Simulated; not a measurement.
Reactions of CH₃ClSi, SMILES `C[Si]Cl`.

Computed with an electronic-structure code on PBE0-D4/def2-TZVP structures; ΔE is electronic, products minus reactants. CBS: MP2 limit from def2 TZ/QZ plus the TZ coupled-cluster correction, frozen cores. This one scheme is used for every species. For Br outer-core shells are correlated without core-valence functions, which leaves a few kJ/mol of doubt a bond. Scalar relativity is left out up to krypton. One conformer a species, not always the lowest.

Q: Order these by ΔE at CCSD(T)/CBS, lowest first. (Best estimate.)
A. `C[Si]Cl` + HBr → `Cl[Si]Br` + CH₄
B. `C[Si]Cl` + H₂S → `C[Si]S` + HCl
C. `C[Si]Cl` + `CC(=N)S` → `C/N=C(\C)S` + `[SiH]Cl`
D. `C[Si]Cl` + H₂ → `C[SiH]` + HCl
E. `C[Si]Cl` + `CB(S)Br` → `CSB(C)Br` + `[SiH]Cl`
F. `C[Si]Cl` + HBr → `C[Si]Br` + HCl

A: A (-33.7 kcal/mol), F (-0.6 kcal/mol), B (+4.2 kcal/mol), E (+12.9 kcal/mol), C (+20.1 kcal/mol), D (+30.1 kcal/mol).

Largest T1 diagnostic: 0.014, for `C[Si]S`.

Wall times of runs on species here: PBE0-D4/def2-TZVP vibrational analysis (13 runs), 0.15 to 89 s each. They ran on 2 to 4 threads of various AMD EPYC and Arm Neoverse processors (where recorded), plus one NVIDIA H100 GPU for one of the runs. Some shared hosts and GPUs; development build.
